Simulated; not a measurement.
Results of a calculation; reference values are marked as such.
Exchange energies: the exact (Fock) value of the Kohn-Sham orbitals and density-functional approximations, as 100 (|E| - |E exact|)/|E exact|, negative where the magnitude is too small. Species: La3+ [Xe]; Tl3+ [Xe] 4f14 5d10; Rg [Rn] 5f14 6d10 7s1; Cs [Xe] 6s1. Level of theory: non-relativistic Kohn-Sham, exchange-only B88, spin-polarised, spherical densities, point nucleus (a radial shooting solver on a logarithmic mesh with Libxc functionals). Every spin shell is full or empty, so the densities are truly spherical. Functionals are evaluated on that one density, not self-consistently.

functional           La3+      Tl3+        Rg        Cs
exact (hartree)  -193.697  -351.454  -586.847  -184.005
LDA                 -4.63     -3.80     -3.29     -4.69
B88                 +0.02     +0.05     +0.02     +0.01
revPBE              -0.30     -0.27     -0.29     -0.31
RPBE                -0.25     -0.24     -0.26     -0.26
OPTX                +1.35     +1.91     +2.24     +1.30
AM05                -4.33     -3.60     -3.15     -4.39
G96                 +0.36     +0.45     +0.45     +0.35
EV93                -0.39     -0.52     -0.61     -0.38
revTPSS             -0.94     -0.91     -0.90     -0.94
MS2                 -0.62     -0.68     -0.70     -0.62
Tao-Mo              -0.83     -0.84     -0.84     -0.83
MVS                 +0.05     +0.08     +0.01     +0.05

Timing: 4 timed runs behind this needed 0.2 to 0.34 s of wall time each, on one thread of Intel Xeon Platinum 8488C. The hosts were shared with other jobs.
